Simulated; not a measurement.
Species: Zr+. Configuration: [Kr] 4d1 5s2 (not the ground configuration). All-electron calculation, Dirac Kohn-Sham, PBE, spin-unpolarised, spherical densities, point nucleus; open shells are shared between the two j in proportion to 2j + 1. Program: a radial shooting solver on a logarithmic mesh with Libxc functionals.

Normalised radial functions P(r) = r R(r) (large component), r in bohr:

r           4s1/2    4p3/2    4d3/2
0.006065   0.1354   0.0092   0.0001
0.008089   0.1628   0.0155   0.0002
0.01079    0.1891   0.0260   0.0005
0.01439    0.2088   0.0428   0.0010
0.01919    0.2131   0.0687   0.0022
0.0256     0.1902   0.1066   0.0047
0.03414    0.1271   0.1583   0.0099
0.04517    0.0198   0.2190   0.0197
0.06025   -0.1296   0.2806   0.0385
0.08036   -0.2805   0.3154   0.0712
0.1072    -0.3583   0.2831   0.1230
0.143     -0.2752   0.1449   0.1944
0.1907     0.0010  -0.0993   0.2736
0.2543     0.3633  -0.3678   0.3301
0.3392     0.5611  -0.4981   0.3175
0.4488     0.3738  -0.3472   0.1996
0.5986    -0.1875   0.0940  -0.0344
0.7983    -0.7934   0.6215  -0.3326
1.065     -1.0554   0.9446  -0.6010
1.42      -0.8618   0.8987  -0.7367
1.894     -0.4616   0.5891  -0.6976
2.526     -0.1593   0.2675  -0.5335
3.37      -0.0332   0.0807  -0.3294
4.458     -0.0039   0.0152  -0.1567
5.946     -0.0002   0.0014  -0.0510
7.931     0.0000   0.0001  -0.0102
10.58     0.0000   0.0000  -0.0011

4s1/2: eigenvalue -64.280 eV, 3 radial nodes at r = 0.0471, 0.191, 0.550 bohr, <r> = 1.21 bohr, 90 % of the charge inside 1.76 bohr. 4p3/2: eigenvalue -41.470 eV, 2 radial nodes at r = 0.171, 0.568 bohr, <r> = 1.36 bohr, 90 % of the charge inside 2.02 bohr. 4d3/2: eigenvalue -12.183 eV, 1 radial node at r = 0.577 bohr, <r> = 2.01 bohr, 90 % of the charge inside 3.20 bohr.

Time and hardware: the calculation behind this took 0.13 s of wall time on one thread (processor not recorded).
